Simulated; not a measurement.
Isolated molecules relaxed with PBE0-D4/def2-TZVP; ΔE leaves out vibrations. CCSD(T)/CBS is the MP2 limit (def2-TZVPP, def2-QZVPP) plus CCSD(T) − MP2 in def2-TZVPP, frozen cores. This one scheme is used for every species. Functionals use def2-TZVPP. def2 core potentials past Kr. For Te outer-core shells are correlated without core-valence functions, which leaves a few kJ/mol of doubt a bond. One conformer a species, not always the lowest.

Consider the cleavage of the Al–Si bond: `[NH2][AlH][SiH2][TeH]` + `C=N` → `C=[N][AlH][NH2]` + `[SiH3][TeH]`.

`[NH2][AlH][SiH2][TeH]`:

Z-matrix (Å, degrees):
```
Si
Al 1 2.430
Te 1 2.523 2 99.3
H 1 1.490 2 115.3 3 -109.2
H 1 1.490 2 119.6 3 120.0
N 2 1.766 1 119.4 3 113.3
H 2 1.585 1 121.6 3 -61.3
H 3 1.660 1 91.8 2 43.7
H 6 1.008 2 124.7 1 -172.3
H 6 1.007 2 125.1 1 4.9
```

`C=N`:

Z-matrix (Å, degrees):
```
C
N 1 1.261
H 1 1.096 2 124.9
H 1 1.092 2 118.8 3 -180.0
H 2 1.021 1 111.0 3 -0.0
```

`C=[N][AlH][NH2]`:

Cartesian coordinates in Å:
```
C -1.455 1.280 0.960
N -0.625 0.719 0.226
Al 0.546 -0.037 -0.834
N 1.276 -1.574 -0.358
H -1.168 2.006 1.739
H -2.540 1.093 0.885
H 0.930 0.660 -2.193
H 1.083 -2.080 0.490
H 1.954 -2.067 -0.915
```

`[SiH3][TeH]`:

Cartesian coordinates in Å:
```
Si 0.157 0.368 0.511
Te -0.800 -0.134 -1.736
H 1.617 0.103 0.551
H -0.098 1.814 0.721
H -0.514 -0.422 1.574
H -0.362 -1.729 -1.621
```

| level | ΔE (eV) |
| --- | --- |
| r2SCAN-D4 | -0.53 |
| B2PLYP | -0.62 |
| r2SCAN | -0.54 |
| CCSD/CBS(def2) | -0.54 |

Problem. What does CCSD(T)/CBS give? (An estimate is asked.)

Solution. The calculation gave: -0.49 eV. The listed levels differ from it by -0.04, -0.13, -0.05, -0.05 eV.

Largest T1 diagnostic among the species: 0.013.

In def2-TZVPP, CCSD(T) changes the Hartree–Fock value by +0.25 eV (the triples alone add +0.04 eV) and MP2 changes it by +0.16 eV. The D4 term adds +0.05 eV with B3LYP and +0.03 eV with PBE0; it sums over pairs of atoms, weighted by their polarisabilities, and B3LYP, whose exchange is more repulsive, gets the larger term. From PBE to PBE0 (25 % exact exchange), in def2-TZVPP and without D4, ΔE moves by −0.04 eV.

B3LYP here is the variant with VWN-RPA as its local correlation; programs differ in this.

CCSD(T)/CBS has its own doubt, a few kJ/mol and more with outer-core shells, so smaller differences from it don't rank the levels.

Wall times of runs on species here (5 to 10 atoms): PBE0-D4/def2-TZVPP single point (4 runs), 0.8 to 2.9 s each on 2 to 4 threads; r2SCAN-D4/def2-TZVPP single point (4 runs), 2.2 to 5 s each on 2 to 4 threads; MP2/def2-QZVPP single point (3 runs), 9 to 18 s each on 2 to 4 threads; CCSD(T)/def2-QZVPP single point, 21 s on 2 threads; CCSD(T)/def2-TZVPP single point (4 runs), 2.5 to 65 s each on 2 to 4 threads; PBE0-D4/def2-TZVP vibrational analysis (3 runs), 11 s to 2 min each on 2 threads. They ran on Arm Neoverse V1 or Intel Xeon 6975P-C (where recorded). Some hosts were shared with other jobs. The program was a development build.
